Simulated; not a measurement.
Reactions of C₂H₇FSeSi (`C[Si](C)(F)[SeH]`).

Program: an electronic-structure code. Geometries: PBE0-D4/def2-TZVP. ΔE: electronic, gas phase. CBS: MP2 limit from def2 TZ/QZ plus the TZ coupled-cluster correction, frozen cores. For Se outer-core shells are correlated without core-valence functions, which leaves a few kJ/mol of doubt a bond. Scalar relativity is left out up to krypton. One conformer a species, not always the lowest.

Question: Order these by ΔE at CCSD(T)/CBS, lowest first. (Estimate.)
A. `C[Si](C)(F)[SeH]` + `C=C[Si](N)(O)Cl` → `C=C[Si](N)(Cl)OC` + `C[SiH](F)[SeH]`
B. `C[Si](C)(F)[SeH]` + `NC#CN` → `NC#C[SeH]` + `C[Si](C)(N)F`
C. `C[Si](C)(F)[SeH]` + `N#CC=O` → `C[Si](C)(F)C#N` + `O=C[SeH]`
D. `C[Si](C)(F)[SeH]` + `FB[SiH2][SiH3]` → `C[Si](C)(F)BF` + `[SiH3][SiH2][SeH]`
E. `C[Si](C)(F)[SeH]` + `C=NBC` → `C[Si](C)(C)F` + `C=NB[SeH]`
F. `C[Si](C)(F)[SeH]` + `[SiH3]C(Cl)Cl` → `C[SiH](F)[SeH]` + `CC([SiH3])(Cl)Cl`
G. `C[Si](C)(F)[SeH]` + `[NH2][Al]([OH])[SH]` → `C[SiH](F)[SeH]` + `C[NH][Al]([OH])[SH]`

Answer: B (-0.36 eV), C (-0.06 eV), E (+0.03 eV), D (+0.22 eV), F (+0.34 eV), G (+0.97 eV), A (+1.06 eV).

Largest T1 diagnostic: 0.016, for `N#CC=O`.

Wall-clock times of runs on species here: PBE0-D4/def2-TZVP vibrational analysis (17 runs), 27 s to 10 min each. They ran on 2 to 4 threads of various AMD EPYC, Arm Neoverse and Intel Xeon processors (where recorded), plus one NVIDIA H100 GPU for one of the runs. Some shared hosts and GPUs; development build.
